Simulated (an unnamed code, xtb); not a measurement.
Relative energy of two structures of C4H7AlBrN

Structure X is a singlet given by its coordinates and structure Y is `[Br][AlH][N]1C=CCC1`, a singlet. Both are isolated molecules in the gas phase, relaxed with r2SCAN-D4/def2-SVP; the shapes shown needn't be the lowest conformers.

X (Å):

```xyz
14

C     0.3589   -0.0623    0.5742
C     0.4884   -1.4176   -0.1321
C     3.4117   -0.1841   -1.5504
C     2.4022    0.3839   -2.3659
Al    1.7712   -1.4759   -1.5957
Br    2.0756   -3.2242   -3.0061
N     1.3269    0.3968   -2.8671
H     0.0404    0.7309   -0.1213
H    -0.3822   -0.0948    1.3903
H     1.3124    0.2621    1.0241
H    -0.4889   -1.7358   -0.5396
H     0.7639   -2.2075    0.5920
H     4.3165   -0.4996   -2.0862
H     3.6190    0.3723   -0.6264
```

Close contacts (Å): C1–C2 1.53, C2–Al5 1.95, C3–C4 1.42, C3–Al5 2.09, C4–Al5 2.11, C4–N7 1.19, Al5–Br6 2.27, Al5–N7 2.31, C1–H8 1.10, C1–H9 1.10, C1–H10 1.10, C2–H11 1.11, C2–H12 1.11, C3–H13 1.10, C3–H14 1.10.

Y (Å):

```xyz
14

C    -0.5978   -1.2349   -3.1844
C    -0.3261   -0.0898   -3.8364
C     0.4389    0.8388   -2.9295
C     0.5653    0.0214   -1.6151
Al   -0.3050   -2.6452   -0.7323
Br    0.6024   -2.3648    1.3168
N    -0.1182   -1.2764   -1.8702
H    -1.0616   -3.9555   -1.1608
H    -1.1390   -2.1013   -3.5772
H    -0.6134    0.1354   -4.8637
H    -0.0911    1.7953   -2.7675
H     1.4292    1.1046   -3.3428
H     0.0926    0.5369   -0.7628
H     1.6180   -0.1534   -1.3382
```

Q: Which of the two would you expect CCSD(T)/def2-SVP + ΔMP2/def2-TZVPP electronic energies to favour?

A: Structure Y; the calculation gives E(Y) − E(X) = −4.6 kcal/mol.

Level by level:

```tsv
level	geometry	E(Y) − E(X) (kcal/mol)	departure from the last row (kcal/mol)	job, with rough time for the two
GFN2-xTB	GFN2-xTB	−51.2	−46.6	optimisation
HF/STO-3G	GFN2-xTB	−33.8	−29.2	single point, 0.58 s
r2SCAN-D4/def2-SVP//GFN2-xTB	GFN2-xTB	−8.7	−4.1	single point, 5.5 s
r2SCAN-D4/def2-SVP	r2SCAN-D4/def2-SVP	−7.8	−3.2	optimisation, 88 s
HF/def2-SVP	r2SCAN-D4/def2-SVP	−11.5	−7.0	part of the CCSD(T) run
MP2/def2-SVP	r2SCAN-D4/def2-SVP	−4.0	+0.5	part of the CCSD(T) run
CCSD(T)/def2-SVP	r2SCAN-D4/def2-SVP	−6.9	−2.4	single point
CCSD(T)/def2-SVP + ΔMP2/def2-TZVPP	r2SCAN-D4/def2-SVP	−4.6		single point, 2.4 min
```

The levels shown agree on the order. The largest departure from CCSD(T)/def2-SVP + ΔMP2/def2-TZVPP is that of GFN2-xTB, 46.6 kcal/mol. The last row adds to CCSD(T) the change of the MP2 difference between the two basis sets, here +2.4 kcal/mol.

With thermal terms from frequencies at re-optimised GFN2-xTB minima (ideal gas, soft modes damped towards free rotors, one conformer each, 298.15 K, 1 atm): on the last row, ΔE + ΔZPE = −3.2, ΔH = −4.3, ΔG = −2.1 kcal/mol.

The correlated steps freeze 19 core orbitals; the filled d shell of Br is correlated, in a basis made for valence electrons. Run with the unnamed code, xtb 6.7.1; the last row on 4 threads of Arm Neoverse V1 on a shared host.

Wall time of the runs with 14 atoms in the input: unnamed code (10 runs), 0.28 to 57 s each. They ran on 4 threads of Arm Neoverse V1. The machines were shared, and the unnamed code was a development build.
